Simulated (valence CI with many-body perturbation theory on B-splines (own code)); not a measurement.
## E1 line list for Ac⁵⁷⁺

Method: configuration interaction combined with many-body perturbation theory (CI+MBPT): four valence electrons over a frozen Dirac-Fock core [Ar] 3d10, a basis of 11 s, 11 p, 9 d, 7 f, 5 g, 2 h, 1 i functions for each j, with the one-electron correlation potential Σ1, the two-electron term Σ2, the three-electron term Σ3, Breit, model QED; selected CI, second order for the rest (own B-spline code, finite nucleus).

No measured spectrum was set against this ion. As an estimate, large intervals hold to a few tenths of a per cent, small ones and those within an open d or f shell to about a per cent.

Lines 151 to 200 of 257 in falling wavelength, among levels below 70.709 Ry, chosen from the strongest by gf and those to the six lowest levels. Wavelengths and rates use the calculated energies. Electric multipoles are in the length gauge, E1 and E2 with the static RPA response of the core. Weak lines are less certain than strong ones. Lines between different terms over intervals too small for the method are left out, as are lines whose strength nearly cancels. The highest levels of a list are the least certain.

Levels are named by their leading jj configuration (3d3/2^4 stands for four electrons in 3d with j = 3/2), which in mixed levels can hold well under half, so a name can repeat and another be missing. Letters in brackets count levels of one name in rising energy.

| λ vac (nm) | Upper | Lower | A (s⁻¹) | S (a.u.) |
| --- | --- | --- | --- | --- |
| 3.045 | (4s 4p1/2 4p3/2 4d5/2) J=1 [b] | (4s^2 4p1/2 4d5/2) J=2 | 7.99e+11 | 3.34e-02 |
| 3.037 | (4p1/2^2 4p3/2^2) J=0 | (4s 4p1/2^2 4p3/2) J=1 | 2.28e+12 | 3.16e-02 |
| 3.023 | (4s 4p1/2 4p3/2 4d3/2) J=0 [b] | (4s^2 4p1/2 4d3/2) J=1 | 2.01e+12 | 2.74e-02 |
| 3.023 | (4s 4p1/2 4p3/2 4d3/2) J=2 [d] | (4s^2 4p1/2 4d3/2) J=1 | 3.11e+12 | 2.12e-01 |
| 3.023 | (4s 4p1/2 4p3/2^2) J=1 [a] | (4s^2 4p1/2 4p3/2) J=2 | 1.27e+11 | 5.21e-03 |
| 3.021 | (4s 4p3/2^3) J=1 | (4s^2 4p3/2^2) J=0 | 1.74e+12 | 7.12e-02 |
| 3.019 | (4s 4p1/2 4p3/2 4d3/2) J=3 [b] | (4s^2 4p1/2 4d3/2) J=2 | 4.39e+11 | 4.17e-02 |
| 3.018 | (4s 4p1/2^2 4p3/2) J=1 | (4s^2 4p1/2^2) J=0 | 1.61e+12 | 6.54e-02 |
| 3.013 | (4s 4p1/2 4p3/2 4d3/2) J=1 [b] | (4s^2 4p1/2 4d3/2) J=2 | 8.89e+11 | 3.60e-02 |
| 3.009 | (4s 4p1/2 4p3/2^2) J=2 [b] | (4s^2 4p1/2 4p3/2) J=2 | 2.92e+12 | 1.96e-01 |
| 3.005 | (4s 4p1/2 4p3/2 4d3/2) J=2 [c] | (4s^2 4p1/2 4d3/2) J=2 | 2.31e+11 | 1.55e-02 |
| 2.995 | (4s 4p1/2 4p3/2^2) J=1 [b] | (4s^2 4p1/2 4p3/2) J=2 | 2.58e+12 | 1.03e-01 |
| 2.991 | (4s 4p1/2 4p3/2 4d3/2) J=1 [c] | (4s^2 4p1/2 4d3/2) J=2 | 2.17e+12 | 8.61e-02 |
| 2.988 | (4s 4p1/2 4p3/2 4d5/2) J=1 [c] | (4s^2 4p1/2 4d5/2) J=2 | 9.74e+11 | 3.85e-02 |
| 2.985 | (4s 4p1/2 4p3/2 4d5/2) J=2 [c] | (4s^2 4p1/2 4d5/2) J=3 | 1.75e+12 | 1.15e-01 |
| 2.985 | (4s 4p1/2 4p3/2 4d3/2) J=3 [c] | (4s^2 4p1/2 4d3/2) J=2 | 2.83e+12 | 2.60e-01 |
| 2.983 | (4s 4p1/2 4p3/2^2) J=1 [a] | (4s^2 4p1/2 4p3/2) J=1 | 1.96e+12 | 7.70e-02 |
| 2.977 | (4s 4p1/2 4p3/2 4d5/2) J=2 [c] | (4s^2 4p1/2 4d5/2) J=2 | 1.84e+11 | 1.20e-02 |
| 2.976 | (4p1/2^2 4p3/2^2) J=2 | (4s 4p1/2^2 4p3/2) J=2 | 1.03e+12 | 6.68e-02 |
| 2.974 | (4s 4p1/2 4p3/2 4d5/2) J=3 [d] | (4s^2 4p1/2 4d5/2) J=3 | 1.81e+12 | 1.64e-01 |
| 2.969 | (4s 4p1/2 4p3/2^2) J=2 [b] | (4s^2 4p1/2 4p3/2) J=1 | 2.69e+10 | 1.74e-03 |
| 2.956 | (4s 4p1/2 4p3/2^2) J=1 [b] | (4s^2 4p1/2 4p3/2) J=1 | 1.22e+12 | 4.65e-02 |
| 2.955 | (4s 4p1/2 4p3/2 4d5/2) J=2 [d] | (4s^2 4p1/2 4d5/2) J=3 | 6.93e+11 | 4.41e-02 |
| 2.946 | (4s 4p1/2 4p3/2 4d5/2) J=2 [d] | (4s^2 4p1/2 4d5/2) J=2 | 1.47e+12 | 9.27e-02 |
| 2.935 | (4s 4p3/2^3) J=1 | (4s^2 4p3/2^2) J=2 | 3.91e+12 | 1.46e-01 |
| 2.880 | (4s 4p1/2 4p3/2 4d3/2) J=1 [d] | (4s^2 4p1/2 4d3/2) J=2 | 9.51e+10 | 3.37e-03 |
| 2.870 | (4s 4p1/2 4p3/2 4d3/2) J=0 [a] | (4s 4p1/2^2 4p3/2) J=1 | 1.76e+11 | 2.06e-03 |
| 2.869 | (4s 4p1/2 4p3/2 4d3/2) J=1 [a] | (4s 4p1/2^2 4p3/2) J=1 | 1.58e+07 | 5.52e-07 |
| 2.864 | (4s 4p1/2 4p3/2 4d3/2) J=2 [a] | (4s 4p1/2^2 4p3/2) J=1 | 1.16e+11 | 6.70e-03 |
| 2.850 | (4s 4p1/2 4p3/2 4d3/2) J=2 [d] | (4s^2 4p1/2 4d3/2) J=2 | 5.66e+11 | 3.24e-02 |
| 2.768 | (4s 4p1/2 4p3/2 4d5/2) J=2 [a] | (4s^2 4p1/2 4d3/2) J=2 | 5.88e+09 | 3.08e-04 |
| 2.748 | (4s 4p1/2 4p3/2 4d3/2) J=1 [a] | (4s 4p1/2^2 4p3/2) J=2 | 4.44e+10 | 1.37e-03 |
| 2.744 | (4s 4p1/2 4p3/2 4d3/2) J=2 [a] | (4s 4p1/2^2 4p3/2) J=2 | 2.86e+11 | 1.46e-02 |
| 2.724 | (4s 4p1/2 4p3/2 4d5/2) J=3 [a] | (4s^2 4p1/2 4d3/2) J=2 | 3.10e+08 | 2.17e-05 |
| 2.722 | (4s 4p1/2 4p3/2 4d3/2) J=3 [a] | (4s 4p1/2^2 4p3/2) J=2 | 6.77e+10 | 4.72e-03 |
| 2.715 | (4s 4p1/2 4p3/2 4d3/2) J=2 [b] | (4s 4p1/2^2 4p3/2) J=1 | 8.47e+10 | 4.18e-03 |
| 2.690 | (4s 4p1/2 4p3/2 4d5/2) J=3 [b] | (4s^2 4p1/2 4d3/2) J=2 | 1.62e+09 | 1.09e-04 |
| 2.687 | (4s 4p1/2 4p3/2 4d5/2) J=1 [a] | (4s^2 4p1/2 4d3/2) J=2 | 2.98e+10 | 8.56e-04 |
| 2.684 | (4s 4p1/2 4p3/2 4d3/2) J=1 [b] | (4s 4p1/2^2 4p3/2) J=1 | 1.48e+11 | 4.24e-03 |
| 2.678 | (4s 4p1/2 4p3/2 4d3/2) J=2 [c] | (4s 4p1/2^2 4p3/2) J=1 | 1.84e+10 | 8.73e-04 |
| 2.669 | (4s 4p1/2 4p3/2 4d5/2) J=2 [b] | (4s^2 4p1/2 4d3/2) J=2 | 4.90e+09 | 2.30e-04 |
| 2.667 | (4s 4p1/2 4p3/2 4d3/2) J=1 [c] | (4s 4p1/2^2 4p3/2) J=1 | 3.66e+10 | 1.03e-03 |
| 2.640 | (4s^2 4d3/2^2) J=2 | (4s^2 4p1/2 4d3/2) J=1 | 5.26e+12 | 2.39e-01 |
| 2.637 | (4s 4p1/2 4p3/2 4d5/2) J=3 [c] | (4s^2 4p1/2 4d3/2) J=2 | 5.42e+08 | 3.44e-05 |
| 2.618 | (4s 4p1/2 4p3/2 4d5/2) J=1 [b] | (4s^2 4p1/2 4d3/2) J=2 | 3.11e+09 | 8.27e-05 |
| 2.607 | (4s 4p1/2 4p3/2 4d3/2) J=2 [b] | (4s 4p1/2^2 4p3/2) J=2 | 6.09e+11 | 2.66e-02 |
| 2.601 | (4s^2 4p3/2 4d3/2) J=2 | (4s^2 4p1/2 4p3/2) J=2 | 3.27e+12 | 1.42e-01 |
| 2.589 | (4s^2 4p3/2 4d3/2) J=3 | (4s^2 4p1/2 4p3/2) J=2 | 3.90e+12 | 2.34e-01 |
| 2.587 | (4s^2 4p3/2 4d3/2) J=1 | (4s^2 4p1/2 4p3/2) J=2 | 6.08e+11 | 1.56e-02 |
| 2.583 | (4s 4p1/2 4p3/2 4d3/2) J=3 [b] | (4s 4p1/2^2 4p3/2) J=2 | 3.71e+12 | 2.21e-01 |

The calculation behind this took 3.9 min of wall time on one thread of Arm Neoverse V1. The host was shared with other jobs, which can slow a run.
